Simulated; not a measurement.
The numbers below are computed, except where a source is named.
Task: All-electron atom: Rn85+ in 1s1 (the NIST ground configuration). Level of theory: Dirac Kohn-Sham, PBE, spin-unpolarised, spherical densities, point nucleus (a radial shooting solver on a logarithmic mesh with Libxc functionals). Some entries of the table are withheld. Estimate them.

orbital  occ.  eigenvalue (Ry)  <r^2> (bohr^2)  <r> (bohr)
1s1/2       1        -8255.711       0.0003083     0.01488
2s1/2       0        -2109.037             (1)         (2)
2p1/2       0        -2103.461             (3)     0.04753
2p3/2       0        -1864.525             (4)     0.05613

Result: 
(1) 2s1/2 <r^2> (bohr^2): 0.004187
(2) 2s1/2 <r> (bohr): 0.05910
(3) 2p1/2 <r^2> (bohr^2): 0.002828
(4) 2p3/2 <r^2> (bohr^2): 0.003808

The calculation behind this took 0.04 s on one thread (processor not recorded).
